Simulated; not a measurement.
One change: `Cl[SiH]1BCO1` becomes `F[SiH]1BCO1`.

PBE0-D4/def2-TZVP geometries, multiplicity 1.

```
                                          property  `Cl[SiH]1BCO1`
    size of the dipole moment (PBE/def2-TZVPP) / D            2.19
             HOMO energy (ωB97M-V/def2-TZVPP) / eV           -9.91
size of the dipole moment (ωB97M-V/def2-TZVPP) / D            2.38
               HOMO–LUMO gap (PBE/def2-TZVPP) / eV            2.97
                LUMO energy (PBE0/def2-TZVPP) / eV           -2.62
  size of the dipole moment (B3LYP/def2-TZVPP) / D            2.37
```

(1) Give the same properties after the change, and the shifts. (Estimate.)

## Answers

(1) The calculation gave: 
```
                                          property  `F[SiH]1BCO1`  shift
    size of the dipole moment (PBE/def2-TZVPP) / D           2.22   0.03
             HOMO energy (ωB97M-V/def2-TZVPP) / eV         -10.02  -0.11
size of the dipole moment (ωB97M-V/def2-TZVPP) / D           2.39   0.01
               HOMO–LUMO gap (PBE/def2-TZVPP) / eV           2.97   0.00
                LUMO energy (PBE0/def2-TZVPP) / eV          -2.62   0.00
  size of the dipole moment (B3LYP/def2-TZVPP) / D           2.41   0.04
```

Dipoles are sizes alone; their direction can turn.

B3LYP here is the variant with VWN-RPA as its local correlation; programs differ in this.

Wall-clock times of runs on species here (9 atoms): PBE0-D4/def2-TZVPP single point (2 runs), 2.6 to 2.8 s each on 2 to 4 threads; B97M-V/def2-TZVPP single point, 7 s on 2 threads; PBE0-D4/def2-TZVP relaxation (2 runs), 25 to 32 s each on 2 to 4 threads; PBE0-D4/def2-TZVP vibrational analysis, 1.7 min on 2 threads. They ran on Arm Neoverse V1 or Intel Xeon 6975P-C. The hosts were shared, and the program was a development build.
